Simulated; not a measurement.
Problem. Valence configurations of Bh I (all share [Rn]). All-electron calculation, Dirac Kohn-Sham, BLYP, spin-unpolarised, spherical densities, finite nucleus; open shells fill j = l - 1/2 first; Fermi nuclear charge, rms radius 5.97 fm (estimated from 0.836 A^(1/3) + 0.57 fm). Program: a radial shooting solver on a logarithmic mesh with Libxc functionals. Order these by energy: 5f14 6d5 7s1 7p1; 5f14 6d5.5 7s1.5; 5f13 6d6 7s2; 5f14 6d6 7p1; 5f14 6d4.5 7s2 7p0.5; 5f14 6d3 7s2 7p2; 5f13.5 6d5 7s2 7p0.5; 5f14 6d5 7s2; 5f14 6d4 7s2 7p1; 5f14 6d6 7s1.

Solution. From the lowest, in eV above it: 5f14 6d5 7s2 0.000; 5f14 6d4.5 7s2 7p0.5 0.672; 5f14 6d4 7s2 7p1 1.550; 5f14 6d5.5 7s1.5 1.838; 5f14 6d6 7s1 3.726; 5f14 6d5 7s1 7p1 4.876; 5f14 6d3 7s2 7p2 5.834; 5f14 6d6 7p1 8.444; 5f13.5 6d5 7s2 7p0.5 16.152; 5f13 6d6 7s2 31.764. NIST lists [Rn] 5f14 6d5 7s2 as the ground configuration; this level of theory agrees among the configurations tried. The energies are those of spherical spin-averaged densities, not of single terms.

Run times: 10 timed runs behind this needed 0.25 to 0.35 s of wall time each (median 0.28 s), on one thread (processor not recorded).
